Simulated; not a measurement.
A set of 12 reactions (group exchange), with CCSD(T)/CBS values in kJ/mol:

```tsv
reaction	ΔE
`F[C](=[Se])[InH2]` + `BC` → `C[BH][InH2]` + `FC=[Se]`	24.7
`P[SiH]1CC1` + `CC[SiH3]` → `CC[SiH2]P` + `C1C[SiH2]1`	4.5
`OB[Si](F)(F)Cl` + `C#CCO` → `C#C[Si](F)(F)Cl` + `OBCO`	-88.1
`C[CH2][Al]([SiH3])[Cl]` + `OF` → `[OH][Al]([SiH3])[Cl]` + `CCF`	-502.3
`[CH3][GeH]([Cl])[Cl]` + `C=C(F)[SiH3]` → `C/C=C(\F)[SiH3]` + `[Cl][GeH2][Cl]`	37.6
`C=C(O)[SiH3]` + `CBN` → `C=C(O)B(C)N` + SiH₄	-23.9
`CO[SiH](F)O[SiH2]Cl` + `BC=O` → `CBC=O` + `O[SiH](F)O[SiH2]Cl`	-114.5
`[OH][Al]([F])[SH]` + `[SeH]C1=NC1` → `[OH][Al]([F])[SeH]` + `SC1=NC1`	-7.3
`[SiH3]C1=C(Cl)B1` + `NC(F)S` → `NC(F)([SiH3])S` + `ClC1=CB1`	31.6
`S[SiH2][SiH2][GeH3]` + `OC1=NC1` → `O[SiH2][SiH2][GeH3]` + `SC1=NC1`	-38.8
`O=C([SeH])O[SiH3]` + `C/C=C\F` → `C/C=C(\F)[SeH]` + `O=CO[SiH3]`	19.3
`FCCOCF` + `COCF` → `FCCCOCF` + `OCF`	-49.4
```

Program: an electronic-structure code. Geometries: PBE0-D4/def2-TZVP. ΔE: electronic, gas phase. CCSD(T)/CBS is the MP2 limit (def2-TZVPP, def2-QZVPP) plus CCSD(T) − MP2 in def2-TZVPP, frozen cores. This one scheme is used for every species. Double bonds are as drawn, so ΔE can hold a change between cis and trans. DFT in def2-TZVPP. B3LYP here is the variant with VWN-RPA as its local correlation; programs differ in this. Elements past krypton have def2 core potentials. For Ge, In, Se outer-core shells are correlated without core-valence functions, which leaves a few kJ/mol of doubt a bond. Scalar relativity is left out up to krypton. Each species was taken in one conformer, which may not be the lowest.

(1) Give the mean, mean absolute and largest difference (level minus CCSD(T)/CBS, kJ/mol) for: PBE-D4, r2SCAN-D4, B3LYP-D4, ωB97X-V, ωB97M-V, B2PLYP, PBE, MP2/def2-TZVPP, CCSD(T)/def2-TZVPP, HF/def2-QZVPP, MP2/def2-QZVPP, HF/CBS(def2), MP2/CBS(def2), CCSD/CBS(def2). (Best estimate.)

The largest T1 diagnostic in the set is 0.021, for `BC=O` (customary mark 0.02).

CCSD(T)/CBS is a level of theory with its own doubt, and the functionals carry their triple-zeta basis error, so these figures describe this set and don't rank the functionals.

Answers

(1) Computed: 
```
             level  mean  mean absolute  largest
            PBE-D4   6.0            8.8     39.5
         r2SCAN-D4   2.3            3.6     11.4
          B3LYP-D4   2.7            4.5     12.2
           ωB97X-V   2.0            3.9     10.6
           ωB97M-V   0.9            2.5      9.8
            B2PLYP   1.1            3.0      6.6
               PBE   5.9            8.9     35.0
    MP2/def2-TZVPP  -1.8            3.6    -14.9
CCSD(T)/def2-TZVPP   1.1            2.5      6.4
     HF/def2-QZVPP  -2.2            8.3    -48.0
    MP2/def2-QZVPP  -2.5            3.7    -19.6
      HF/CBS(def2)  -2.2            8.4    -48.4
     MP2/CBS(def2)  -2.8            4.1    -21.3
    CCSD/CBS(def2)  -1.3            1.9     -9.4
```

Wall-clock times of runs on species here (3 to 15 atoms): PBE-D4/def2-TZVPP single point (47 runs), 0.35 to 8 s each on 2 to 4 threads, plus one NVIDIA H100 GPU for 2 of the runs; B3LYP-D4/def2-TZVPP single point (47 runs), 0.41 to 16 s each on 2 to 4 threads, plus one NVIDIA H100 GPU for 2 of the runs; CCSD(T)/def2-QZVPP single point (4 runs), 5 to 12 s each on 2 threads, plus one NVIDIA H100 GPU for 2 of the runs; wB97M-V/def2-TZVPP single point (47 runs), 1 to 32 s each on 2 to 4 threads, plus one NVIDIA H100 GPU for 2 of the runs; PBE0-D4/def2-TZVP relaxation (47 runs), 2 s to 4.7 min each on 2 to 4 threads, plus one NVIDIA H100 GPU for 2 of the runs; PBE0-D4/def2-TZVP vibrational analysis (38 runs), 3.3 s to 7.6 min each on 2 to 4 threads. They ran on various AMD EPYC, Arm Neoverse and Intel Xeon processors (where recorded). Some hosts and some GPUs were shared, so the times are rough. The program was a development build.
